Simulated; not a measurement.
Worked example: C3H10Ge + Si3H8O2 → C2H10GeSi + CH8O2Si2

Gas-phase species: C3H10Ge `C[CH2][GeH2][CH3]`, singlet; Si3H8O2 `O[SiH]([SiH3])O[SiH3]`, singlet; C2H10GeSi `C[CH2][GeH2][SiH3]`, singlet; CH8O2Si2 `C[SiH](O)O[SiH3]`, singlet. The partners trade CH3 for SiH3: Ge–CH3 and Si–SiH3 bonds give way to Ge–SiH3 and Si–CH3.

Shapes, held fixed at every level: PBE0-D4/def2-TZVP. Flexible molecules stand in one conformer, not always the lowest. Programs: an electronic-structure code. Electronic energies: no zero-point or thermal term.

At CCSD(T)/def2-TZVPP; 1 Eh = 2625.50 kJ/mol:

| species | energy (Eh) |
| --- | --- |
| C3H10Ge | -2195.726670 |
| Si3H8O2 | -1022.366043 |
| C2H10GeSi | -2446.735344 |
| CH8O2Si2 | -771.375938 |

Q: Work out ΔE of the reaction at this level.

A: 
1. Products less reactants: (-2446.735344) + (-771.375938) − [(-2195.726670) + (-1022.366043)] = -0.018569 Eh = -48.8 kJ/mol.

Other levels give -54.0 (wB97M-V/def2-TZVPP) to -46.5 kJ/mol (PBE-D4/def2-TZVPP). No measured value is set beside it here. Relativity is left out for Ge. Outer-core shells of Ge are correlated, in sets that cover them unevenly.

Cost: 23 timed runs behind this (inputs of 13 to 14 atoms) took 1.9 s to 4.8 min of wall time each (median 7.5 s), on 2 to 4 threads of AMD EPYC 7R13 or Arm Neoverse V1 (where recorded), plus one NVIDIA H100 GPU for 7 of the runs. Some hosts and some GPUs were shared, so the times are rough. The program was a development build.
